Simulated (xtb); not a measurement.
Intended: Cl2Sc (SMILES [Cl][Sc+][Cl]), charge +1, singlet, geometry from GFN2-xTB (such geometries of metal compounds can be far from the true shape) (the multiplicity is a formal guess), atoms displaced at random by about 0.06 Å a coordinate, GFN2-xTB (xtb 6.7.1).

xtb was given this input:
```
$ xtb mol.xyz --gfn 2 --chrg 1 --uhf 0 --opt --iterations 3 --json

# file mol.xyz
3

Sc     0.41413553     0.06211316     0.42250408
Cl     1.11428368     0.35179832    -1.71323289
Cl    -1.67563107    -0.30902639     1.17052101
```

What the program printed (banner, timings and long lists left out):

```
          :  -> wf. convergence          0.1000000E-03 e    :
          :  Broyden damping             0.4000000          :
          :  net charge                          1          :
          :  unpaired electrons                  0          :
          ...................................................

 iter      E             dE          RMSdq      gap      omega  full diag
   1     -6.4518220 -0.645182E+01  0.305E+01    0.02       0.0  T
   2     -9.0279450 -0.257612E+01  0.197E+01   13.04       1.0  T
   3     -9.4022272 -0.374282E+00  0.175E+01    6.75       1.0  T

   *** convergence criteria cannot be satisfied within 3 iterations ***

         #    Occupation            Energy/Eh            Energy/eV
      -------------------------------------------------------------
         1        2.0000           -1.3147566             -35.7763
         2        2.0000           -1.2960809             -35.2682
         3        2.0000           -0.7400546             -20.1379
         4        2.0000           -0.7225302             -19.6610
         5        2.0000           -0.7198625             -19.5885
         6        2.0000           -0.7139376             -19.4272
         7        2.0000           -0.7091160             -19.2960
         8        2.0000           -0.7090729             -19.2949 (HOMO)
ERROR STOP

Error termination. Backtrace:
         9                         -0.4608668             -12.5408 (LUMO)
        10                         -0.4491020             -12.2207
        11                         -0.4473658             -12.1734
        12                         -0.4468670             -12.1599
        13                         -0.4466795             -12.1548
       ...                                ...                  ...
        27                          0.4495844              12.2338
      -------------------------------------------------------------
                  HL-Gap            0.2482060 Eh            6.7540 eV
             Fermi-level           -0.5849698 Eh          -15.9178 eV

########################################################################
[ERROR] Program stopped due to fatal error
-3- Single point calculation terminated
-2- xtb_calculator_singlepoint: Electronic structure method terminated
-1- scf: Self consistent charge iterator did not converge
########################################################################

abnormal termination of xtb
```

**Question.** Why isn't this the intended calculation, and what should change?

**Answer.** --iterations 3 is too few SCF cycles. The run doesn't converge: `-1- scf: Self consistent charge iterator did not converge`. Mend: leave the default.
```diff
-$ xtb mol.xyz --gfn 2 --chrg 1 --uhf 0 --opt --iterations 3 --json
+$ xtb mol.xyz --gfn 2 --chrg 1 --uhf 0 --opt --json
```
The mended run converges to -9.70395 Eh.
